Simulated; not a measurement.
Lr41+, configuration [Kr] 4d10 4f14 5s2. All-electron calculation, scalar-relativistic Kohn-Sham, r2SCAN, spin-polarised, spherical densities, finite nucleus; meta-GGA in the generalised Kohn-Sham scheme; Fermi nuclear charge, rms radius 5.95 fm (estimated from 0.836 A^(1/3) + 0.57 fm). Program: a radial shooting solver on a logarithmic mesh with Libxc functionals.

Radial electron density D(r) = 4 pi r^2 rho(r):

r (bohr)  D(r) (e/bohr)
0.001535          64.97
0.001983          82.97
0.002562          103.0
0.003309          123.3
0.004274          141.1
0.005521          152.7
0.007132          155.0
0.009213          147.8
0.01181           137.1
0.01525           133.4
0.0197            148.6
0.02545           180.7
0.03287           206.8
0.04246           200.2
0.05485           171.1
0.07085           167.7
0.0908            196.3
0.1173            193.9
0.1515            145.1
0.1957            131.8
0.2528            146.1
0.3266            108.5
0.4218            47.32
0.5449            13.60
0.6983            2.596
0.902            0.1965
1.165          0.003877

D(r) has 4 maxima, at r = 0.00664, 0.0356, 0.102, 0.247 bohr, and minima at 0.0143, 0.0639, 0.181 bohr, inside which lie 1.80, 10.72, 30.52 electrons.

The run behind this took 0.2 s of wall time on one thread (processor not recorded).
